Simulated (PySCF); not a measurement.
## Calculated NMR parameters of CN[Si@@H](O)N(C)C

- Formula: C3H12N2OSi
- SMILES: CN[Si@@H](O)N(C)C
- InChI: InChI=1S/C3H12N2OSi/c1-4-7(6)5(2)3/h4,6-7H,1-3H3/t7-/m1/s1
- Point group of the computed structure: C1
- Degrees of unsaturation: 0
- Carbon signals: 2
- Proton signals: 5

Molfile (atoms numbered from 1):
```
C3H12N2OSi
     RDKit          3D

 19 18  0  0  0  0  0  0  0  0999 V2000
    2.6943    0.9361   -0.7824 C   0  0  0  0  0  0  0  0  0  0  0  0
    1.2747    0.6785   -0.7870 N   0  0  0  0  0  0  0  0  0  0  0  0
    0.5593   -0.3274    0.4127 Si  0  0  1  0  0  4  0  0  0  0  0  0
    0.9520    0.2380    1.8864 O   0  0  0  0  0  0  0  0  0  0  0  0
   -1.1413   -0.2089    0.1681 N   0  0  0  0  0  0  0  0  0  0  0  0
   -2.0193   -0.5299    1.2646 C   0  0  0  0  0  0  0  0  0  0  0  0
   -1.7654   -0.4696   -1.1030 C   0  0  0  0  0  0  0  0  0  0  0  0
    3.0314    0.9847    0.2496 H   0  0  0  0  0  0  0  0  0  0  0  0
    2.9042    1.8912   -1.2691 H   0  0  0  0  0  0  0  0  0  0  0  0
    3.2694    0.1538   -1.2901 H   0  0  0  0  0  0  0  0  0  0  0  0
    0.9179    0.6346   -1.7277 H   0  0  0  0  0  0  0  0  0  0  0  0
    1.1029   -1.6852    0.5365 H   0  0  0  0  0  0  0  0  0  0  0  0
    0.7767    1.1531    2.0919 H   0  0  0  0  0  0  0  0  0  0  0  0
   -1.5066   -0.3506    2.2045 H   0  0  0  0  0  0  0  0  0  0  0  0
   -2.3354   -1.5805    1.2382 H   0  0  0  0  0  0  0  0  0  0  0  0
   -2.9164    0.0955    1.2206 H   0  0  0  0  0  0  0  0  0  0  0  0
   -2.6757    0.1303   -1.1986 H   0  0  0  0  0  0  0  0  0  0  0  0
   -2.0434   -1.5266   -1.2117 H   0  0  0  0  0  0  0  0  0  0  0  0
   -1.0892   -0.2078   -1.9109 H   0  0  0  0  0  0  0  0  0  0  0  0
  1  2  1  0
  2  3  1  0
  3  4  1  0
  3  5  1  0
  5  6  1  0
  5  7  1  0
  1  8  1  0
  1  9  1  0
  1 10  1  0
  2 11  1  0
  3 12  1  1
  4 13  1  0
  6 14  1  0
  6 15  1  0
  6 16  1  0
  7 17  1  0
  7 18  1  0
  7 19  1  0
M  END
```

All values are calculated (PySCF): shielding tensors at PBE0/pcSseg-1 (GIAO), geometry from GFN2-xTB. In vacuum, relativity neglected, equivalent nuclei averaged, one computed conformer.

δ = σ(ref) − σ, references computed at the same level: $^{1}$H and $^{13}$C and $^{29}$Si vs TMS; $^{15}$N against NH3; $^{17}$O against H2O.

| carbon | δC, type | δH (multiplicity) | HMBC from (2–3 bonds) | span of the C tensor (ppm) |
| --- | --- | --- | --- | --- |
| C1 | 29.3, CH3 | 2.81 (s) | H12 | 55 |
| C6/C7 | 38.5, CH3 | 2.50 (s) | H12, H14/H15/H16/H17/H18/H19 | 61 |

Other nuclei:
```json
{"atoms": "H12", "nucleus": "$^{1}$H", "environment": "hydrogen on a silicon bonded to 2 N, O", "δ (ppm)": "4.66", "σ (ppm)": "27.06"}
{"atoms": "H13", "nucleus": "$^{1}$H", "environment": "hydrogen on an oxygen bonded to Si", "δ (ppm)": "1.05", "σ (ppm)": "30.67"}
{"atoms": "H11", "nucleus": "$^{1}$H", "environment": "hydrogen on a nitrogen bonded to C, Si", "δ (ppm)": "0.39", "σ (ppm)": "31.32"}
{"atoms": "Si3", "nucleus": "$^{29}$Si", "environment": "silicon bonded to 2 N, O, H", "δ (ppm)": "-36.5", "σ (ppm)": "385.7"}
{"atoms": "N2", "nucleus": "$^{15}$N", "environment": "nitrogen bonded to C, Si, H", "δ (ppm)": "32.2", "σ (ppm)": "235.5"}
{"atoms": "N5", "nucleus": "$^{15}$N", "environment": "nitrogen bonded to 2 C, Si", "δ (ppm)": "31.6", "σ (ppm)": "236.1"}
{"atoms": "O4", "nucleus": "$^{17}$O", "environment": "oxygen bonded to Si, H", "δ (ppm)": "39.4", "σ (ppm)": "296.6"}
```

- Carbon types of the structure: 3 × CH3, leaving 3 H on heteroatoms.
- δC 38.5, 29.3: methyl carbon bonded to N; pulled downfield by the heteroatom.
- δH 4.66: hydrogen on a silicon bonded to 2 N, O.
- δH 2.81, 2.50: hydrogen on a methyl carbon bonded to N; its carbon carries N, an electronegative neighbour.
- δH 1.05: hydrogen on an oxygen bonded to Si; labile proton, position sensitive to the medium.
- δH 0.39: hydrogen on a nitrogen bonded to C, Si; exchangeable; this is the value without hydrogen bonding to other molecules.

Exchangeable OH/NH protons stand at their gas-phase positions; hydrogen bonding in a real sample shifts them, mostly to higher δ. Shifts are as computed. Against solution values, carbons near 30 ppm lie about +3 ppm off and those near 130 ppm about +5 ppm. Of 1211 compounds with measured shifts, 218 miss one by over three times the rms of a fit or turn the order of signals round; such compounds aren't used in these exercises. Experimental scales use liquid or dissolved standards, which lie at an offset from isolated NH3 (liquid NH3: subtract about 20 ppm) and H2O (liquid H2O: subtract about 36 ppm). No couplings were computed; multiplicities are counted from neighbouring protons, with m where these are inequivalent, close in shift, in a saturated or five-membered ring or joined by F or P, and br s for small geminal =CH2 splittings.

Cost: the PBE0/pcSseg-1 NMR shielding run behind this (19 atoms in its input) took 43 s on one thread of Arm Neoverse V2, with a peak memory of 0.84 GiB. The host was shared, so the time is rough.
